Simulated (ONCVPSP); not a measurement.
Scattering properties, ONCV potential for At

* Element: astatine (At)
* Generator: ONCVPSP 4.0.1
* Type: optimised norm-conserving Vanderbilt (ONCV)
* Functional: LDA (Perdew-Wang 92)
* Relativity: scalar-relativistic
* Frozen core: [Xe] 4f14
* Valence charge: 17
* Reference configuration: 5d10 6s2 6p4.5 (charge +0.5)
* Partial waves: 6s: rc 1.60 bohr, ncon 4, nbas 8, qcut 3.6 1/bohr, 2 projectors, debl 3.2 Ha; 6p: rc 1.95 bohr, ncon 4, nbas 9, qcut 5 1/bohr, 2 projectors, debl 0.3 Ha; 5d: rc 1.15 bohr, ncon 4, nbas 9, qcut 7.5 1/bohr, 2 projectors, debl 0.3 Ha
* Local potential: polynomial inside 0.90 bohr (lpopt 5, dvloc0 0 Ha)
* Core correction: Teter function, fcfact 5.5, rcfact 1.65

In the p channel the program set the typed energies aside and used -0.391, 0.250 Ha. In the d channel the program set the typed energies aside and used -1.620, 0.250 Ha.

The phase is arctan(r·R′/R) of the radial function R(r), unwrapped; energies in Ha, scanned from -3 to 5 Ha. A pole is an energy at which the radial function vanishes at the test radius. The pseudo phase is shifted by a multiple of π to meet the all-electron one at the reference energy, and phase errors are pseudo minus all-electron; the curves can meet again beyond the range given. Levels narrower than the energy grid can be missing from the lists of poles.

Task: For each channel, where are the poles, and over which energies does the pseudopotential scatter like the atom?

Result:

```json
{"channel": "s", "radius (bohr)": "1.62", "reference energy (Ha)": "-0.87", "poles, all-electron": "3.55", "poles, pseudo": "2.82, 3.66", "unbroken range about the reference energy with phases within 0.05 rad": "below 2.8", "phase error 1 Ha above the reference energy (rad)": "-0.001"}
{"channel": "p", "radius (bohr)": "1.97", "reference energy (Ha)": "-0.39", "poles, all-electron": "2.41", "poles, pseudo": "2.44", "unbroken range about the reference energy with phases within 0.05 rad": "below 4.7", "phase error 1 Ha above the reference energy (rad)": "+0.000"}
{"channel": "d", "radius (bohr)": "1.17", "reference energy (Ha)": "-1.62", "poles, all-electron": "2.48", "poles, pseudo": "2.48", "unbroken range about the reference energy with phases within 0.05 rad": "the whole range", "phase error 1 Ha above the reference energy (rad)": "+0.000"}
```

Note: ghosts flagged at negative energy: s at -358.4 eV, p at -89.5 eV; GHOST(+) flagged for s at 77.2 eV, p at 354.8 eV. A true bound ghost makes a file unfit for plane-wave use.

Phases in the s channel:

```csv
E (Ha),all-electron,pseudo
-2.98,1.036,1.023
-2.54,0.905,0.894
-2.10,0.690,0.681
-1.66,0.324,0.319
-1.22,-0.206,-0.207
-0.78,-0.691,-0.691
-0.34,-0.995,-0.996
0.10,-1.174,-1.176
0.54,-1.287,-1.288
0.98,-1.363,-1.365
1.42,-1.419,-1.420
1.86,-1.462,-1.462
2.30,-1.497,-1.497
2.74,-1.526,-1.530
3.18,-1.551,-4.688
3.62,-1.575,-4.710
4.06,-1.596,-4.731
4.50,-1.618,-4.750
4.94,-1.639,-4.768
```

Cost: the ONCVPSP run behind this took 3.7 s (wall time) on one thread (processor not recorded).
